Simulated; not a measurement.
Input:

Input:
```yaml
crystal:
  periodic: [false, false, false]
  atoms:
    - {symbol: Te, position_ang: [0.25471891, 0.08865069, -0.20027219]}
    - {symbol: C, position_ang: [-1.38025393, -0.47857330, 1.09351974]}
    - {symbol: H, position_ang: [-1.02245318, -1.15527232, 1.86365400]}
    - {symbol: H, position_ang: [-2.10754438, -0.99218006, 0.46527763]}
    - {symbol: H, position_ang: [-1.83386232, 0.40905636, 1.52410392]}
basis:
  gaussian:
    orbitals: def2-TZVPD
hamiltonian:
  xc: {name: SVWN5}
total_charge: 1
magnetization: {spin_polarized: true, initial_magnetization: 2}
```

Q: What final total energy does it print?

A: -306.84126 Eh (SVWN5/def2-TZVPD). The basis has 123 functions.

This state (charge 1, triplet) is run at the relaxed geometry of the species with charge 0 and multiplicity 2.
